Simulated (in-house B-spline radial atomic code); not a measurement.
Fr. Computed with a B-spline radial atomic code. Model: all-electron spherical atom, spin shells full or empty, radial basis limit, no spin-orbit coupling, Breit or QED, empty-state partial waves extrapolated as (l+1/2)^-4, RPA, G0W0 and static COHSEX of the highest shell as one setting changes (uncorrelated shells keep exact exchange).

In a row where one electron alone is correlated, RPA and GW hold only self-correlation.

Without the two-electron picture change, core correlation of heavy ions comes too large.

Given: element Fr; charge 0; filled core Rn; hamiltonian one-electron scalar X2C; mean-field start PBE; highest l of empty states 9; nuclear rms radius 5.6951 fm; highest mean-field shell 7s up.

Shell: 7s 1 0 (electrons up and down).

```csv
lowest nl shells left uncorrelated,RPA correlation energy (hartree),G0W0 level (eV),COHSEX level (eV)
10,-1.6101,-4.1009,-5.3811
12,-1.0678,-4.0987,-5.3782
13,?,?,?
14,?,?,?
15,-0.014799,-3.7942,-4.8066
```

(1) What follows for lowest nl shells left uncorrelated = 13?

(2) What follows for lowest nl shells left uncorrelated = 14?

Answers

(1) RPA correlation energy -0.3431 hartree; G0W0 level -4.0596 eV; COHSEX level -5.2912 eV.

(2) RPA correlation energy -0.24762 hartree; G0W0 level -4.0551 eV; COHSEX level -5.2844 eV.

Cost: 6 timed runs behind this took 1.7 to 20 s of wall time each (median 4.3 s), on one thread of Arm Neoverse V1. The hosts were shared, so the times are rough.
